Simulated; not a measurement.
Results at the PBE0-D4/def2-TZVP geometry: HOMO energy (PBE/def2-TZVPP) -5.09 eV; HOMO–LUMO gap (PBE0/def2-TZVPP) 4.93 eV; size of the dipole moment (PBE/def2-TZVPP) 1.18 D.

Each molecule was computed in one conformer, which needn't be the lowest.

(1) Which molecule gave them?
A. `[CH3][In]([F])[SeH]`
B. `C[CH2][InH][CH](C)C`
C. `[NH2][In]([SH])[O][SiH3]`
D. `C=C[CH2][In]([CH2]C=C)[CH2]C=C`

## Answers

(1) D. The others give `C[CH2][InH][CH](C)C`: -5.33, 5.14, 0.78; `[NH2][In]([SH])[O][SiH3]`: -6.29, 6.01, 1.95; `[CH3][In]([F])[SeH]`: -6.19, 6.02, 2.84.

Wall-clock time of a run on species here: PBE0-D4/def2-TZVP vibrational analysis, 1.9 min. It ran on 4 threads (processor not recorded). Development build of the program.
